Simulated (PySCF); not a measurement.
# Spinor energies of Sg¹⁰⁰⁺ (seaborgium, charge +100)

Start: [He] 2s2 2p2; 2p1/2 filled at m_j = -1/2, +1/2. Calculated with PySCF 2.14 in an even-tempered Gaussian basis (15 s from 120 bohr⁻², ratio 2.4; 14 p from 150 bohr⁻², ratio 2.4; 5 d from 480 bohr⁻², ratio 2.6; 4 f from 720 bohr⁻², ratio 2.6): generalised Hartree-Fock with the X2C-1e Hamiltonian and a Gaussian nucleus; one run each with spin-orbit coupling (SO) switched off, then screened by Boettger's factors.

```tsv
spinor shell	electrons	ε, spin-free (eV)	ε, screened SO (eV)	weight of nominal j (screened SO)	rms radius, screened SO (bohr)
1s1/2	2	-180276.8	-179913.3	1.000	0.0120
2s1/2	2	-45661.7	-45547.5	1.000	0.0479
2p1/2	2	-38709.6	-45028.6	1.000	0.0392
```

```csv
quantity,spin-free,screened SO
E (hartree),-19907.96350,-20379.21734
M_J,0,0
⟨J²⟩,2.000,0.000
⟨L²⟩,2.000,1.333
⟨S²⟩,2.000,1.333
```

Breit and QED terms are absent; they matter most for the inner s and p1/2 levels.

Densities and radii are taken from the X2C orbitals without a picture-change correction, which distorts them close to the nucleus.

Without spin-orbit coupling the j labels of p, d and f shells carry no meaning; the spin-free column gives the mean over the occupied spinors of each nl shell.

Timing: of two timed runs behind this, the shorter needed 4.4 s of wall time and the longer 8.3 s, on one thread of Arm Neoverse V1. The hosts were shared with other jobs. Work shared with other runs, such as the integrals, isn't counted.
